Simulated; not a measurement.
Results at the PBE0-D4/def2-TZVP geometry: HOMO energy (PBE/def2-TZVPP) -5.48 eV; LUMO energy (PBE/def2-TZVPP) -0.82 eV; HOMO energy (ωB97M-V/def2-TZVPP) -8.84 eV.

Each molecule was computed in one conformer, which needn't be the lowest.

(1) Which molecule gave them?
A. `C=CO[SiH2][SiH3]`
B. `C=C[SiH2][SiH2]O`
C. `C1C[SiH2][SiH2]O1`
D. `O[Si]1([SiH3])CC1`

Answers

(1) D. The others give `C=C[SiH2][SiH2]O`: -6.41, -1.58, -9.56; `C1C[SiH2][SiH2]O1`: -6.40, -0.99, -9.64; `C=CO[SiH2][SiH3]`: -5.74, -1.29, -9.09.

Wall-clock times of runs on species here: PBE0-D4/def2-TZVP vibrational analysis (2 runs), 3.7 to 3.8 min each. They ran on 4 threads of Arm Neoverse V1. Shared hosts; development build.
